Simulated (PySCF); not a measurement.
How a change of structure moves an absorption spectrum

Level of theory: TDDFT wB97X-D/def2-SVPD, vertical, gas phase, core orbitals frozen in the response in PySCF. Geometries: GFN2-xTB; one conformer of each isolated species. Triplets are in the Tamm–Dancoff approximation. 'Strongest' means the level of largest summed f among the lowest 8 singlets; it needn't be the same kind of state in each.

Parent: `O=CC(S[SiH3])=C=O`, with lowest singlet excitation energy 2.78 eV, lowest triplet energy 2.49 eV, HOMO–LUMO gap 7.71 eV, S1–T1 gap 0.29 eV, energy of the strongest computed level 4.15 eV, LUMO energy -0.74 eV. Its spectrum: 446 nm (f 0.000); 299 nm (f 0.057); 261 nm (f 0.001); 231 nm (f 0.001); 224 nm (f 0.004).

Shifts from the parent:

| change | SMILES | Δ S1 (eV) | Δ T1 (eV) | Δ gap (eV) | Δ S1−T1 (eV) | Δ strongest (eV) | Δ LUMO (eV) |
| --- | --- | --- | --- | --- | --- | --- | --- |
| H on Si replaced by vinyl | C=C[SiH2]SC(=C=O)C=O | +0.03 | +0.03 | +0.03 | 0.00 | +0.12 | +0.08 |
| H on Si replaced by ethynyl | C#C[SiH2]SC(=C=O)C=O | +0.04 | +0.04 | +0.06 | 0.00 | +0.14 | 0.00 |
| H on Si replaced by OCH3 | CO[SiH2]SC(=C=O)C=O | +0.23 | +0.21 | +0.29 | +0.02 | +0.59 | +0.17 |

Predict the same shifts for this change: H on Si replaced by CHO (`O=C=C(C=O)S[SiH2]C=O`).

Δ lowest singlet excitation energy +0.02 eV, Δ lowest triplet energy +0.02 eV, Δ HOMO–LUMO gap -0.39 eV, Δ S1–T1 gap +0.01 eV, Δ energy of the strongest computed level -0.05 eV, Δ LUMO energy -0.36 eV. Spectrum: 442 nm (f 0.000); 393 nm (f 0.001); 303 nm (f 0.045); 277 nm (f 0.025); 272 nm (f 0.037). All changes raise S1, and it rises most with H on Si replaced by OCH3 (+0.23 eV). S1 is simply the lowest singlet of each species and needn't be the same kind of state throughout. Over these 4 changes the shifts of S1 and of the HOMO–LUMO gap correlate with r = 0.73.

Lowest levels of each derivative:
- `C=C[SiH2]SC(=C=O)C=O`: 2.81 eV (f 0.000); 4.27 eV (f 0.064); 4.74 eV (f 0.001)
- `O=C=C(C=O)S[SiH2]C=O`: 2.80 eV (f 0.000); 3.15 eV (f 0.001); 4.10 eV (f 0.045)
- `C#C[SiH2]SC(=C=O)C=O`: 2.82 eV (f 0.001); 4.29 eV (f 0.060); 4.80 eV (f 0.001)
- `CO[SiH2]SC(=C=O)C=O`: 3.01 eV (f 0.001); 4.57 eV (f 0.022); 4.74 eV (f 0.041)

Timing: 5 timed runs behind this (TDDFT wB97X-D/def2-SVPD; inputs of 11 to 15 atoms) took 53 s to 1.8 min of wall time each (median 75 s), on one thread of Arm Neoverse N1 or Arm Neoverse V1. The hosts were shared with other jobs, which can slow a run.
